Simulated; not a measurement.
The potassium ion K+, configuration [Ne] 3s2 3p4 4s2 (not the ground configuration).

Calculated with a radial shooting solver on a logarithmic mesh with Libxc functionals: Dirac Kohn-Sham, AM05, spin-unpolarised, spherical densities, finite nucleus; open shells fill j = l - 1/2 first; Fermi nuclear charge, rms radius 3.4349 fm.

Energy parts (hartree):
part                       energy
total                  -598.88004
kinetic                 602.79830
electron-nucleus      -1414.14034
Hartree                 243.59984
exchange-correlation    -31.13785

Orbitals (lengths in bohr, moments of r in powers of bohr; <r^-3> diverges for s and p1/2; r(max) is where P^2 peaks):
orbital,occ.,eigenvalue (hartree),<r>,<r^-3>,r(max)
1s1/2,2,-130.0021,0.08119,-,0.05312
2s1/2,2,-13.84329,0.3879,-,0.3187
2p1/2,2,-11.25088,0.3487,-,0.2612
2p3/2,4,-11.14459,0.3511,153.0,0.2631
3s1/2,2,-2.01655,1.211,-,1.055
3p1/2,2,-1.38676,1.310,-,1.107
3p3/2,2,-1.37497,1.317,17.07,1.112
3d3/2,0,-0.47496,1.721,1.102,1.237
3d5/2,0,-0.47419,1.723,1.095,1.238
4s1/2,2,-0.38164,3.430,-,3.073
4p1/2,0,-0.25935,4.039,-,3.566
4p3/2,0,-0.25802,4.053,1.925,3.579

The highest occupied level is 4s1/2 at -10.385 eV. The configuration is held as typed, so some empty levels lie below it. The density falls to 0.001 e/bohr^3 at r = 4.77 bohr. The electron density at the nucleus is 5173 e/bohr^3. Summed over all electrons, <r^2> = 39.29 bohr^2, which gives a Langevin (diamagnetic) susceptibility term of -31.1 x 10^-6 cm^3/mol.

Run time: the calculation behind this needed 0.12 s of wall time on one thread (processor not recorded).
